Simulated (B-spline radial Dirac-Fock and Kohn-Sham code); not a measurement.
In the model described below, an N1 (4s) vacancy in Rf⁶⁺, [Rn] 5f12 (tabulated as the ground configuration, which this calculation does not bear out), lives for 0.049 fs, which corresponds to a natural width of 13.5 eV. Out of 1000 such holes, about 1.4 decay by emitting a photon, 947 by a Coster-Kronig transition that moves the hole within the N shell, and the rest by ordinary Auger emission. The strongest X-ray line is N1-N3 at 690.2 eV, with 56 % of the radiative rate. The strongest electron group is N1-N2O7 near 90 eV, with 10 % of the non-radiative rate. The Coster-Kronig yields by final subshell (the deeper hole where both stay in the shell) are N2 0.243, N3 0.307, N4 0.076, N5 0.102, N6 0.114, N7 0.105. Independent-particle models tend to overestimate Coster-Kronig rates.

The computed values come from a radial atomic solver: independent-particle rates on relativistic LDA orbitals of the hole state (multipoles up to L = 3, Coulomb Auger matrix elements, transition energies from Dirac-Fock).
